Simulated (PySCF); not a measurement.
C4H7FO2S.
SMILES: `F[C@H]1CCCS1(=O)=O`

The closed-shell ground state was solved at several levels (PySCF, density fitting, gas phase, non-relativistic). The structure is a single PBE0-D3(BJ)/def2-SVP conformer in the gas phase; no vibrational or solvent corrections.

| level | basis functions | HOMO (eV) | LUMO (eV) | gap (eV) | dipole (D) |
| --- | --- | --- | --- | --- | --- |
| wB97X-D/pcSseg-1 | 178 | -10.02 | 2.48 | 12.50 | 5.20 |
| PBE0/pcSseg-1 | 178 | -8.15 | 0.67 | 8.82 | 5.08 |

(1) What might wB97X-D/def2-SVPD (232 basis functions) give for the same quantities?

(2) Over all these levels, which gives the widest orbital gap and which the narrowest?

(3) How far do the dipole and the HOMO energy spread over the levels?

## Answers

(1) HOMO -10.13 eV, LUMO 1.83 eV, gap 11.96 eV, dipole 5.35 D.

(2) wB97X-D/pcSseg-1 (range-separated hybrid) has the widest, 12.50 eV, and PBE0/pcSseg-1 (global hybrid, 25 % exact exchange) the narrowest, 8.82 eV. The two share the basis. From the narrowest to the widest the HOMO moves by -1.87 eV and the LUMO by +1.81 eV.

(3) The dipole runs from 5.08 to 5.35 D (mean 5.21 D) and the HOMO from -10.13 to -8.15 eV.

Wall times with 15 atoms in the input: PBE0/pcSseg-1 NMR shielding, 24 s; wB97X-D/pcSseg-1 NMR shielding, 28 s; TDDFT wB97X-D/def2-SVPD, 3.2 min. They ran on one thread (processor not recorded). This isn't a like-for-like benchmark.
